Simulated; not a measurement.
Charge is removed step by step from the 5f level of the einsteinium ion Es3+, starting from [Rn] 5f10. All-electron calculation, scalar-relativistic Kohn-Sham, BLYP, spin-unpolarised, spherical densities, finite nucleus; Fermi nuclear charge, rms radius 5.85 fm (estimated from 0.836 A^(1/3) + 0.57 fm). Program: a radial shooting solver on a logarithmic mesh with Libxc functionals.

\begin{tabular}{lrrr}
removed (e) & E - E(0) (eV) & eigenvalue (eV) & E minus straight line (eV) \\ \hline
0 & 0.000 & -33.672 & 0.000 \\
0.125 & 4.338 & -35.638 & -0.885 \\
0.25 & 8.923 & -37.627 & -1.523 \\
0.375 & 13.758 & -39.639 & -1.910 \\
0.5 & 18.846 & -41.674 & -2.045 \\
0.625 & 24.189 & -43.730 & -1.924 \\
0.75 & 29.791 & -45.807 & -1.544 \\
0.875 & 35.654 & -47.905 & -0.904 \\
1 & 41.781 & -50.024 & 0.000 \\
\end{tabular}

Removing the whole electron costs 41.781 eV by Delta-SCF, against 33.672 eV from minus the eigenvalue at the starting occupation. Slater's transition state (half an electron removed) gives 41.674 eV. Integrating minus the eigenvalue over the occupation (Janak's theorem) gives 41.732 eV. In this scalar-relativistic scheme the density is built from large components alone, so the theorem holds only approximately. The mean slope of the eigenvalue, de/dn, is 16.4 eV per electron. Ionisation energy of Es3+ in the NIST Atomic Spectra Database: 38.8 eV (semi-empirical).

Beside tabulated values, note that spin-unpolarised runs miss the spin-polarisation part of the exchange energy of open shells, and scalar-relativistic runs lack spin-orbit coupling.

Time and hardware: 9 timed runs behind this took 0.15 to 0.16 s of wall time each (median 0.16 s), on one thread (processor not recorded).
